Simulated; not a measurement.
All-electron atom: Fm V in [Xe] 4f14 5d10 5f10 6s1 6p6 7p1 (not the ground configuration).

Method: Dirac Kohn-Sham, PBE, spin-unpolarised, spherical densities, finite nucleus; open shells fill j = l - 1/2 first; Fermi nuclear charge, rms radius 5.89 fm (estimated from 0.836 A^(1/3) + 0.57 fm); computed with a radial shooting solver on a logarithmic mesh with Libxc functionals.

Energy parts (hartree):
part                       energy
total                 -34875.1381
kinetic                44883.8270
electron-nucleus      -91861.3179
Hartree                12661.0648
exchange-correlation    -558.7119

Orbitals (lengths in bohr, moments of r in powers of bohr; r(90%) holds 90 % of the orbital's charge):
| orbital | occ. | eigenvalue (hartree) | r(90%) | small-component weight |
|---|---|---|---|---|
| 1s1/2 | 2 | -5225.509 | 0.0225 | 1.55e-01 |
| 2s1/2 | 2 | -1009.950 | 0.0789 | 3.72e-02 |
| 2p1/2 | 2 | -978.3463 | 0.0677 | 3.75e-02 |
| 2p3/2 | 4 | -763.5055 | 0.0828 | 3.05e-02 |
| 3s1/2 | 2 | -263.0361 | 0.192 | 1.29e-02 |
| 3p1/2 | 2 | -248.2248 | 0.184 | 1.29e-02 |
| 3p3/2 | 4 | -197.6526 | 0.212 | 1.08e-02 |
| 3d3/2 | 4 | -174.2980 | 0.188 | 1.07e-02 |
| 3d5/2 | 6 | -164.5804 | 0.196 | 1.03e-02 |
| 4s1/2 | 2 | -71.61642 | 0.400 | 4.85e-03 |
| 4p1/2 | 2 | -64.69468 | 0.400 | 4.75e-03 |
| 4p3/2 | 4 | -50.96532 | 0.454 | 3.96e-03 |
| 4d3/2 | 4 | -40.02449 | 0.456 | 3.74e-03 |
| 4d5/2 | 6 | -37.58656 | 0.471 | 3.55e-03 |
| 4f5/2 | 6 | -23.17089 | 0.464 | 3.21e-03 |
| 4f7/2 | 8 | -22.49372 | 0.471 | 3.14e-03 |
| 5s1/2 | 2 | -18.00478 | 0.800 | 1.68e-03 |
| 5p1/2 | 2 | -15.13727 | 0.829 | 1.58e-03 |
| 5p3/2 | 4 | -11.57596 | 0.944 | 1.28e-03 |
| 5d3/2 | 4 | -7.36535 | 1.05 | 1.07e-03 |
| 5d5/2 | 6 | -6.83473 | 1.09 | 1.00e-03 |
| 5f5/2 | 6 | -2.18083 | 1.54 | 5.86e-04 |
| 5f7/2 | 4 | -2.09775 | 1.58 | 5.62e-04 |
| 6s1/2 | 1 | -4.08091 | 1.72 | 4.38e-04 |
| 6p1/2 | 2 | -3.17730 | 1.89 | 3.66e-04 |
| 6p3/2 | 4 | -2.53315 | 2.19 | 2.74e-04 |
| 7p1/2 | 1 | -1.11053 | 4.19 | 8.38e-05 |
| 7p3/2 | 0 | -0.97961 | 4.68 | 6.98e-05 |

The highest occupied level is 7p1/2 at -30.219 eV. The density falls to 0.001 e/bohr^3 at r = 4.02 bohr. Summed over all electrons, <r^2> = 51.52 bohr^2, which gives a Langevin (diamagnetic) susceptibility term of -40.8 x 10^-6 cm^3/mol.

Time and hardware: the calculation behind this needed 0.23 s on one thread (processor not recorded).
